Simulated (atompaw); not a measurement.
**What one change does to a pseudopotential (Fr (Z = 87), PAW (atompaw))**

Fr (Z = 87), PAW, made with atompaw 4.2.0.5 (LDA (PW92), scalar-relativistic). Core [Xe] 4f14 5d10 6s2, reference 6p6 6d0.5 7s0.5 7p0. Waves: 7s (bound): rc 3.00 bohr; 7s channel at 1.15 Ry: rc 3.00 bohr; 6p (bound): rc 3.00 bohr; 7p (bound, empty): rc 3.00 bohr; 6d (bound): rc 3.00 bohr; 6d channel at 0.35 Ry: rc 3.00 bohr. Local part: bessel scheme, radius 3.00 bohr. Core correction: smooth core density matched at 1.55 bohr. Augmentation charge: besselshape compensation charge, radius 2.55 bohr; PAW radius 3.00 bohr; waves and projectors: custom polynom2 7 10 vanderbiltortho.

All-electron outer shells of the reference configuration (LDA (PW92), scalar-relativistic, ld1.x):

```
shell  level (eV)  outermost node (bohr)  outermost maximum (bohr)
   5d      -57.99                   0.47                      0.91
   6s      -28.97                   0.88                      1.58
   6p      -12.61                   1.01                      1.93
   7s       -2.50                   2.11                      4.47
   7p       -0.85                   2.80                      7.00
   6d       -0.51                   1.29                      4.20
```

Change: local potential bessel scheme, radius 1.90 bohr.

Cutoffs: the cutoffs (Ry, on a coarse ladder) from which the occupation-weighted sum of valence levels, in a spherical-Bessel basis at the reference potential, stays within 10 and 1 mRy of its value at 400 Ry; they do not see the model core or the augmentation charge, which bear on the density cutoff.

Question: What does the change do?

Answer: The potential gets neither clearly harder nor softer (18 Ry and 40 Ry → 18 Ry and 40 Ry); both files keep a bound ghost (s); the range in which the s phases agree narrows (upper end 4.8 → 2.6).

| quantity | base | changed |
| --- | --- | --- |
| cutoff, loose | 18 Ry | 18 Ry |
| cutoff, tight | 40 Ry | 40 Ry |
| bound ghosts | s | s |
| s: phases at 3.00 bohr within 0.05 rad from the reference energy up to (Ry; the scan ends near 5) | 4.8 | 2.6 |
| p: phases at 3.00 bohr within 0.05 rad from the reference energy up to (Ry; the scan ends near 5) | 1.8 | 1.8 |
| d: phases at 3.00 bohr within 0.05 rad from the reference energy up to (Ry; the scan ends near 5) | 4.3 | 3.6 |
| lowest overlap eigenvalue by channel | s 0.43, p 0.85, d 0.94 | s 0.43, p 0.84, d 0.94 |

 A true bound ghost makes a file unfit for plane-wave use even where its test errors are small: the radial tests pick states by their node count and pass the ghost by. The cutoffs see the waves, projectors and local potential, not the compensation charge or the core.

Time and hardware: of two timed runs behind this, the shorter took 14 s of wall time and the longer 17 s, on one thread (processor not recorded).
